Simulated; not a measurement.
Species: Cf3+. Configuration: [Rn] 5f8 7s1 (not the ground configuration).

Calculated with a radial shooting solver on a logarithmic mesh with Libxc functionals: scalar-relativistic Kohn-Sham, PBE, spin-polarised, spherical densities, point nucleus; open shells are filled with parallel spins first (spin-orbit coupling, left out, can overturn this in heavy ions).

Energy parts (eV):
| part | energy |
|---|---|
| total | -896450.04 |
| kinetic | 1088947.84 |
| electron-nucleus | -2297938.21 |
| Hartree | 326938.12 |
| exchange-correlation | -14397.78 |

Orbitals (lengths in bohr, moments of r in powers of bohr; r(max) is where P^2 peaks):
orbital  occ.  eigenvalue (eV)   <1/r>       <r^4>    r(max)
1s up       1        -135873.4   139.0   1.378e-07  0.007183
1s down     1        -135873.4   139.0   1.378e-07  0.007183
2s up       1        -26068.76   32.76  0.00001828   0.04361
2s down     1        -26068.73   32.76  0.00001828   0.04361
2p up       3        -21103.59   26.21  0.00001795   0.03807
2p down     3        -21103.56   26.21  0.00001795   0.03807
3s up       1        -6740.886   11.98   0.0006435    0.1240
3s down     1        -6740.033   11.98   0.0006434    0.1240
3p up       3        -5384.479   10.16   0.0008124    0.1286
3p down     3        -5383.572   10.17   0.0008123    0.1286
3d up       5        -4330.497   9.354   0.0006332    0.1055
3d down     5        -4329.781   9.355   0.0006331    0.1055
4s up       1        -1806.999   5.244     0.01259    0.2754
4s down     1        -1806.450   5.243     0.01259    0.2754
4p up       3        -1365.611   4.521     0.01817    0.2978
4p down     3        -1365.158   4.520     0.01816    0.2978
4d up       5        -964.3725   4.080     0.02242    0.3003
4d down     5        -963.8635   4.080     0.02238    0.3003
4f up       7        -553.6272   3.742     0.02338    0.2576
4f down     7        -552.8098   3.742     0.02330    0.2577
5s up       1        -441.6156   2.411      0.2095    0.5632
5s down     1        -439.0079   2.418      0.2076    0.5624
5p up       3        -301.4528   2.054      0.3530    0.6299
5p down     3        -298.0971   2.061      0.3497    0.6286
5d up       5        -165.5103   1.726      0.6760    0.7036
5d down     5        -161.5782   1.732      0.6733    0.7014
5f up       7         -40.9632   1.216       3.644    0.8578
5f down     1         -37.0556   1.203       4.043    0.8561
6s up       1         -92.0296   1.050       4.540     1.171
6s down     1         -88.5389   1.039       4.704     1.176
6p up       3         -57.1979  0.8329       10.71     1.401
6p down     3         -54.5701  0.8202       11.23     1.413
7s up       1         -26.5365  0.4380       120.4     2.670
7s down     0         -24.9873  0.4356       122.5     2.703

The highest occupied level is 7s up at -26.536 eV. Spin moment in Bohr magnetons: 7. Summed over all electrons, <r^2> = 55.06 bohr^2, which gives a Langevin (diamagnetic) susceptibility term of -43.6 x 10^-6 cm^3/mol.

Time and hardware: the run behind this took 0.44 s of wall time on one thread (processor not recorded).
